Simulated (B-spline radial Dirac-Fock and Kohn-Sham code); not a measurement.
## No⁴¹⁺: scattering cross sections and density moments

System: the No⁴¹⁺ ion, 1s2 2s2 2p6 3s2 3p6 3d10 4s2 4p6 4d10 4f14 5s1.

Input of the calculation (task.json; shells as n, l, electrons):

```json
{"items": [{
  "Z": 102,
  "q": 41,
  "cfg": [[1, 0, 2], [2, 0, 2], [2, 1, 6], [3, 0, 2], [3, 1, 6], [3, 2, 10], [4, 0, 2], [4, 1, 6], [4, 2, 10], [4, 3, 14], [5, 0, 1]],
  "A": 259,
  "rrms": 5.8989,
  "do": ["scatter"],
  "s": [0.0, 0.05, 0.06, 0.08, 0.09, 0.12, 0.15, 0.18, 0.23, 0.29, 0.36, 0.45, 0.56, 0.7, 0.87, 1.09, 1.36, 1.69, 2.12, 2.64, 3.3, 4.12, 5.15],
  "pz": [0, 0.1, 0.15, 0.21, 0.31, 0.46, 0.67, 0.98, 1.4, 2.1, 3.1, 4.5, 6.5, 9.6, 14.0, 20.0, 30.0, 44.0, 64.0, 94.0, 140.0],
  "hv_scatter": [5000, 17479.3, 20000, 30000, 50000, 100000, 500000, 1000000]
}]}
```

Launch: `python xray_run.py task.json out`

These are calculated numbers from an atomic code on a B-spline grid; the model is Dirac-Fock orbitals of the configuration average with a finite nucleus.

```
Sum of ⟨r⟩                          : 12.32 bohr
Sum of ⟨r²⟩                         : 3.646 bohr²
Sum of ⟨1/r⟩                        : 901.66 per bohr
Langevin diamagnetic susceptibility : -2.89 × 10⁻⁶ cm³/mol
Lamb shielding (α²/3)Σ⟨1/r⟩         : 16000 ppm
```

Coherent scattering is the Thomson cross section weighted by f₀², without anomalous dispersion; incoherent scattering is Klein-Nishina weighted by S. The Lamb formula is the non-relativistic shielding expression. Electron correlation is left out. A dash stands where the photon energy is too low for the impulse approximation behind that column.

```
hν (keV)  coherent (b)  incoherent (b)  incoherent per electron (b)
       5          2309               –                            –
 17.4793          1294           7.124                        0.117
      20          1130           8.296                        0.136
      30         698.9           12.18                        0.200
      50         353.9           17.26                        0.283
     100         120.6           21.40                        0.351
     500         7.142           16.70                        0.274
    1000         1.925           12.59                        0.206
```

Incoherent scattering overtakes coherent scattering between 100 and 500 keV.
